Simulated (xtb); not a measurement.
C$_{2}$F$_{3}$O$_{2}$, charge -1, singlet, at a GFN2-xTB geometry (a state made from the parent by changing its charge); GFN2-xTB (xtb).

Starting point, a job that works:

Input for xtb:
```
$ xtb mol.xyz --gfn 2 --chrg -1 --uhf 0 --json

# file mol.xyz
7

O      1.46064015    -1.26075785     0.19324123
C      1.11662273    -0.10515873     0.01193788
O      1.70559003     0.94756873    -0.16051919
C     -0.52725742     0.05945993    -0.00506733
F     -1.12424353    -0.41863818     1.11869787
F     -0.96678271     1.33724450    -0.11999282
F     -1.11631080    -0.60975015    -1.03237168
```

It converges to -26.88003 Eh.

Edit:
```diff
-$ xtb mol.xyz --gfn 2 --chrg -1 --uhf 0 --json
+$ xtb mol.xyz --gfn 3 --chrg -1 --uhf 0 --json
```

Problem. Predict the outcome of the edited job.

Solution. --gfn 3 names no method. The program accepts it and gives the same energy as the correct input, -26.88003 Eh, so here the slip does no harm.

Edit:
```diff
-C      1.11662273    -0.10515873     0.01193788
+Cc     1.11662273   -0.10515873    0.01193788
```

Problem. What does the program do after this edit?

Solution. The element symbol of atom 2 was typed as Cc. The program stops before any SCF cycle: `-1- Error: Cannot map symbol to atomic number`.

Edit:
```diff
-$ xtb mol.xyz --gfn 2 --chrg -1 --uhf 0 --json
+$ xtb mol.xyz --gfn 2 --chrg -1 --uhf 0 --gnf2 --json
```

Problem. Predict the outcome of the edited job.

Solution. An option is misspelt. The program ignores the option; the run is otherwise unchanged.

Edit:
```diff
 # file mol.xyz
-7
+8
```

Problem. What does the program do after this edit?

Solution. The first line of the XYZ file counts one atom too many. The program stops before any SCF cycle: `-1- Error: Atom number missmatch in xyz file`.
